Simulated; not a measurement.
Pu42+, 52 electrons, occupied as [Kr] 4d10 4f6. Method: non-relativistic Kohn-Sham, LB94 model potential, spin-polarised, spherical densities, point nucleus; open shells are filled with parallel spins first (spin-orbit coupling, left out, can overturn this in heavy ions); relativity is left out, which matters for an element this heavy; computed with a radial shooting solver on a logarithmic mesh with Libxc functionals.

Unscreened Slater integrals over Kohn-Sham orbitals (hartree). They are taken over the spin-up orbitals.

integral,value
"F0(4f,4f)",3.0312
"F2(4f,4f)",1.6192
"F4(4f,4f)",1.0601
"F6(4f,4f)",0.77673
"F0(4f,4d)",2.8581
"F2(4f,4d)",1.4204
"F4(4f,4d)",0.91954
"G1(4f,4d)",1.4327
"G3(4f,4d)",0.99400
"G5(4f,4d)",0.73190
"F0(4f,4p)",2.8018
"F2(4f,4p)",1.3908
"G2(4f,4p)",1.0432
"G4(4f,4p)",0.77688
"F0(4f,4s)",2.7853
"G3(4f,4s)",0.86527
"F0(4d,4d)",2.7591
"F2(4d,4d)",1.4126
"F4(4d,4d)",0.96096
"F0(4d,4p)",2.7092
"F2(4d,4p)",1.3921
"G1(4d,4p)",1.6946
"G3(4d,4p)",1.0943
"F0(4d,4s)",2.6933
"G2(4d,4s)",1.2913
"F0(4p,4p)",2.6709
"F2(4p,4p)",1.4008
"F0(4p,4s)",2.6562
"G1(4p,4s)",1.7943
"F0(4s,4s)",2.6434

Derived for the open shells (J is the average intra-shell exchange parameter used in DFT+U). 4f: F4/F2 = 0.655, F6/F2 = 0.480, J = (286 F2 + 195 F4 + 250 F6)/6435 = 0.1343 hartree.

The run behind this needed 0.32 s of wall time on one thread (processor not recorded).
